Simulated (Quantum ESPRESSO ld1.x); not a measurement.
The numbers below are computed, except where a source is named.
Input file for ld1.x (Quantum ESPRESSO 7.5):

```
 &input
    zed=87.0,
    iswitch=1,
    rel=0,
    dft='SLA-VWN',
    config='[Xe] 4f14 5d5 6s0 6p0',
    prefix='ld1',
    max_out_wfc=37,
    file_charge='ld1.rho',
 /
```

It prints (banner and zero overlaps left out):

```
     Program LD1 v.7.5 starts

     --------------------------- All-electron run ----------------------------

     atomic number is 87.00
     dft =SLA-VWN   lsd =0 sic =0 latt =0  beta=0.20 tr2=1.0E-14
     Exchange-correlation= SLA-VWN
                           (   1   2   0   0   0   0   0)
     mesh =2009 r(mesh) =  99.29467 a.u. xmin = -7.00 dx = 0.00800
     1 Ry =  13.60569312 eV

     n l     nl                  e(Ry)          e(Ha)          e(eV)
     1 0     1S 1( 2.00)     -6585.2983     -3292.6491    -89597.5476
     2 0     2S 1( 2.00)     -1142.1500      -571.0750    -15539.7429
     2 1     2P 1( 6.00)     -1103.5461      -551.7731    -15014.5103
     3 0     3S 1( 2.00)      -294.3415      -147.1707     -4004.7196
     3 1     3P 1( 6.00)      -275.6532      -137.8266     -3750.4523
     4 0     4S 1( 2.00)       -83.8451       -41.9226     -1140.7709
     4 1     4P 1( 6.00)       -75.4178       -37.7089     -1026.1120
     3 2     3D 1(10.00)      -240.6595      -120.3298     -3274.3398
     5 0     5S 1( 2.00)       -30.0388       -15.0194      -408.6982
     5 1     5P 1( 6.00)       -26.8135       -13.4067      -364.8157
     4 2     4D 1(10.00)       -59.7464       -29.8732      -812.8909
     4 3     4F 1(14.00)       -38.2131       -19.1065      -519.9153
     5 2     5D 1( 5.00)       -21.1544       -10.5772      -287.8209
     6 0     6S 1( 0.00)       -14.9135        -7.4568      -202.9087
     6 1     6P 1( 0.00)       -13.5983        -6.7992      -185.0146

     final scf error:  3.3E-15 reached in  21 iterations

     Etot =  -44819.491390 Ry,  -22409.745695 Ha, -609800.245782 eV

     Ekin =   44807.047314 Ry,   22403.523657 Ha,  609630.935503 eV
     Encl = -105131.448201 Ry,  -52565.724101 Ha,-1430386.221799 eV
     Eh   =   16263.442205 Ry,    8131.721103 Ha,  221275.403769 eV
     Exc  =    -758.532708 Ry,    -379.266354 Ha,  -10320.363255 eV

     normalization and overlap integrals

     s(1S/1S) =  1.000000  <r> =   0.0174  <r2> =    0.0004  r(max) =   0.0116
     s(2S/2S) =  1.000000  <r> =   0.0730  <r2> =    0.0062  r(max) =   0.0627
     s(2P/2P) =  1.000000  <r> =   0.0616  <r2> =    0.0046  r(max) =   0.0485
     s(3S/3S) =  1.000000  <r> =   0.1826  <r2> =    0.0379  r(max) =   0.1703
     s(3P/3P) =  1.000000  <r> =   0.1734  <r2> =    0.0347  r(max) =   0.1598
     s(4S/4S) =  1.000000  <r> =   0.3937  <r2> =    0.1743  r(max) =   0.3731
     s(4P/4P) =  1.000000  <r> =   0.3943  <r2> =    0.1760  r(max) =   0.3701
     s(3D/3D) =  1.000000  <r> =   0.1506  <r2> =    0.0264  r(max) =   0.1247
     s(5S/5S) =  1.000000  <r> =   0.8093  <r2> =    0.7290  r(max) =   0.7727
     s(5P/5P) =  1.000000  <r> =   0.8420  <r2> =    0.7914  r(max) =   0.7978
     s(4D/4D) =  1.000000  <r> =   0.3932  <r2> =    0.1776  r(max) =   0.3585
     s(4F/4F) =  1.000000  <r> =   0.3865  <r2> =    0.1752  r(max) =   0.3079
     s(5D/5D) =  1.000000  <r> =   0.9219  <r2> =    0.9547  r(max) =   0.8642
     s(6S/6S) =  1.000000  <r> =   1.4805  <r2> =    2.4275  r(max) =   1.4771
     s(6P/6P) =  1.000000  <r> =   1.5558  <r2> =    2.6864  r(max) =   1.5497

     ------------------------ End of All-electron run ------------------------
```

Run on one thread of a shared host, so times are rough (Intel(R) Xeon(R) Processor @ 2.60GHz): 0.42 s of CPU time, 1.5 s wall, 21 iterations on 2009 mesh points.
